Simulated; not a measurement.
A nudged elastic band was laid between two geometries of C2H7NSSi (12 atoms, charge 0, multiplicity 1).

Method: RKS PBE-D4/cc-pVDZ.

```
movable images  : 5
climbing image  : yes
spring          : 5.0 eV/Å²
optimiser       : quadratic models (default)
start path      : IDPP
force threshold : 0.05 eV/Å
iteration limit : 60
end points      : relaxed
```

Image 0:

```xyz
12
Properties=species:S:1:pos:R:3
N -0.556 1.483 0.373
C -0.190 0.204 -0.090
Si 1.426 -0.534 0.603
C -1.254 -0.723 -0.550
S -0.253 -0.225 -2.011
H -1.377 1.857 -0.123
H 0.206 2.166 0.275
H 1.540 -1.957 0.133
H 1.422 -0.497 2.118
H 2.587 0.296 0.112
H -2.289 -0.335 -0.531
H -1.183 -1.790 -0.274
```

Image 6:

```xyz
12
Properties=species:S:1:pos:R:3
N -0.610 1.554 0.050
C -0.185 0.207 -0.264
Si 1.351 -0.526 0.602
C -1.281 -0.709 -0.708
S -0.183 -0.217 -2.090
H -0.989 1.564 1.011
H 0.204 2.186 0.062
H 1.559 -1.976 0.249
H 1.189 -0.399 2.105
H 2.553 0.293 0.196
H -2.286 -0.257 -0.751
H -1.246 -1.775 -0.427
```

**Question.** What changes between the two ends?

**Answer.** No bond is made or broken. The height of N1 over the plane of its neighbours goes from -0.35 to 0.40 Å.

**Question.** What energy profile does the band end with?

**Answer.** The run converged. The highest image is number 3 of 0 to 6, 0.208 eV above the first end and 0.026 eV above the last; the last end lies 0.182 eV above the first. A vibrational analysis at the climbing image gives one clearly imaginary mode, 222i cm⁻¹: a first-order saddle point.

| image | path coordinate (Å) | energy (eV) | height of N1 over the plane of its neighbours (Å) |
| --- | --- | --- | --- |
| 0 | 0.00 | 0.000 | -0.35 |
| 1 | 0.27 | 0.035 | -0.26 |
| 2 | 0.55 | 0.151 | -0.04 |
| 3 | 0.82 | 0.208 | 0.22 |
| 4 | 1.16 | 0.203 | 0.33 |
| 5 | 1.50 | 0.189 | 0.38 |
| 6 | 1.84 | 0.182 | 0.40 |

**Question.** What is the geometry of the highest image?

**Answer.** 
```xyz
12
Properties=species:S:1:pos:R:3
N -0.484 1.559 0.038
C -0.163 0.223 -0.198
Si 1.394 -0.524 0.602
C -1.237 -0.699 -0.651
S -0.130 -0.430 -2.085
H -1.440 1.764 0.334
H 0.219 2.138 0.496
H 1.509 -1.976 0.237
H 1.304 -0.385 2.112
H 2.603 0.257 0.150
H -2.245 -0.257 -0.754
H -1.253 -1.727 -0.247
```

**Question.** What are the harmonic wavenumbers there?

**Answer.** 222i, 95, 188, 227, 284, 318, 353, 472, 604, 615, 629, 704, 866, 879, 883, 911, 952, 1011, 1053, 1267, 1311, 1408, 1569, 2096, 2151, 2184, 3003, 3085, 3479, 3596 cm⁻¹.

Time of the run: 100 s on 2 threads of Arm Neoverse V1, on a shared host, peak memory 0.17 GiB.
